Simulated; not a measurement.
C3H12AlN, charge +1, doublet, geometry from GFN2-xTB (such geometries of metal compounds can be far from the true shape) (a state made from the parent by changing its charge; the spin is typed, not shown lowest); B3LYP5/6-31G*.

Input for the program:
Input:
```yaml
crystal:
  periodic: [false, false, false]
  atoms:
    - {symbol: Al, position_ang: [0.71248007, 1.09016912, 0.91644691]}
    - {symbol: H, position_ang: [2.25969373, 0.82567923, 0.69263644]}
    - {symbol: H, position_ang: [0.18420506, 2.47416830, 0.33101373]}
    - {symbol: H, position_ang: [0.20126794, 0.75331462, 2.37901565]}
    - {symbol: C, position_ang: [0.26072494, 0.00591586, -1.57664093]}
    - {symbol: N, position_ang: [-0.16411570, -0.30628281, -0.21346564]}
    - {symbol: C, position_ang: [-1.59599639, -0.05935777, -0.05550945]}
    - {symbol: C, position_ang: [0.19271918, -1.67193856, 0.16349166]}
    - {symbol: H, position_ang: [-0.30176675, -0.56899093, -2.31660251]}
    - {symbol: H, position_ang: [1.32460460, -0.21096976, -1.69326515]}
    - {symbol: H, position_ang: [0.10069949, 1.07303420, -1.77269646]}
    - {symbol: H, position_ang: [-1.90952416, -0.32466659, 0.95631666]}
    - {symbol: H, position_ang: [-2.18661000, -0.63525319, -0.77243197]}
    - {symbol: H, position_ang: [-1.80159568, 1.00615841, -0.21422831]}
    - {symbol: H, position_ang: [-0.30454576, -2.40619877, -0.47498717]}
    - {symbol: H, position_ang: [1.27265874, -1.80702686, 0.07768064]}
    - {symbol: H, position_ang: [-0.09720463, -1.85518484, 1.19995045]}
basis:
  gaussian:
    orbitals: 6-31G*
hamiltonian:
  xc: b3lyp5
total_charge: 1
magnetization: {spin_polarized: true, initial_magnetization: 1}
accuracy: high
```

Output, abridged:

```
Functional definition: B3LYP5
2632 factors; integrals over basis functions are off by at most 3.8e-9 eV
mean field evaluation 1: about -11366.0010 eV, gradient 5.3e1 eV
mean field evaluation 2: about -11341.4626 eV, gradient 8.5e1 eV
mean field evaluation 4: about -11379.2140 eV, gradient 4.8e0 eV
mean field evaluation 8: about -11379.6069 eV, gradient 1.5e-1 eV
mean field evaluation 16: about -11379.6071 eV, gradient 2.7e-3 eV
mean field evaluation 32: about -11379.6391 eV, gradient 1.4e-8 eV
mean field evaluation 64: about -11379.6762 eV, gradient 4.1e-1 eV
mean field evaluation 96: about -11377.3727 eV, gradient 1.3e1 eV
mean field -11379.67878832 eV, -418.1954820474 hartree, gradient 1.3e-8 eV, S^2 0.759612; 8 other end points of the search recorded, 0 dependent functions left out
reference -11379.67883302 eV, -418.1954836902 hartree; 25, 24 occupied and 78, 79 virtual orbitals, 2632 factors
Total energy: -11379.67883302 eV, -418.1954836902 hartree
```
